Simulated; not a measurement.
Reactions of H₅PSSn (`[PH2][SnH2][SH]`).

Program: an electronic-structure code. Geometries: PBE0-D4/def2-TZVP. ΔE: electronic, gas phase. CBS: MP2 limit from def2 TZ/QZ plus the TZ coupled-cluster correction, frozen cores. This one scheme is used for every species. Functionals use def2-TZVPP. Elements past krypton have def2 core potentials. For As, Ga, Sb, Sn outer-core shells are correlated without core-valence functions, which leaves a few kJ/mol of doubt a bond. Scalar relativity is left out up to krypton. One conformer a species, not always the lowest. Close contacts that the SMILES don't draw, and that count in the energies: Ga···S 2.53 Å in `S[PH][GaH2]`.

```csv
reaction,r2SCAN-D4 (kJ/mol),PBE-D4 (kJ/mol),CCSD/CBS(def2) (kJ/mol),CCSD(T)/CBS(def2) (kJ/mol)
`[PH2][SnH2][SH]` + `O[AsH2]` → `PO[AsH2]` + `[SH][SnH3]`,61,66,57,60
`[PH2][SnH2][SH]` + `[OH][SbH2]` → `P[O][SbH2]` + `[SH][SnH3]`,55,61,52,54
`[PH2][SnH2][SH]` + `N=C(O)O` → `OC(O)=NP` + `[SH][SnH3]`,52,54,59,58
`[PH2][SnH2][SH]` + `O[SiH](O)[SiH3]` → `[OH][SnH2][SH]` + `O[SiH]([SiH3])P`,92,86,98,96
`[PH2][SnH2][SH]` + `S[PH][GaH2]` → `P[PH][GaH2]` + `[SH][SnH2][SH]`,-12,-8,-10,-10
`[PH2][SnH2][SH]` + `CNC` → `CN(C)P` + `[SH][SnH3]`,60,62,59,60
`[PH2][SnH2][SH]` + HCl → `[SH][SnH2][Cl]` + PH₃,-57,-49,-57,-55
`[PH2][SnH2][SH]` + `O[SiH2][SiH2]CF` → `O[SiH2][SiH2]P` + `F[CH2][SnH2][SH]`,23,21,24,23
`[PH2][SnH2][SH]` + `F[SiH3]` → `[F][SnH2][SH]` + `[SiH3]P`,79,72,91,89
`[PH2][SnH2][SH]` + `N#C[SiH2]Cl` → `[SH][SnH2][Cl]` + `N#C[SiH2]P`,8,7,12,12
```

Largest T1 diagnostic: 0.015, for `P[O][SbH2]`.

Wall times of runs on species here (2 to 12 atoms): PBE-D4/def2-TZVPP single point (27 runs), 0.25 to 3.4 s each on 2 to 4 threads; PBE0-D4/def2-TZVP vibrational analysis (24 runs), 1.5 s to 3.4 min each on 2 to 4 threads, plus one NVIDIA H100 GPU for one of the runs. They ran on various AMD EPYC and Arm Neoverse processors (where recorded). Some hosts and some GPUs were shared, and the program was a development build.
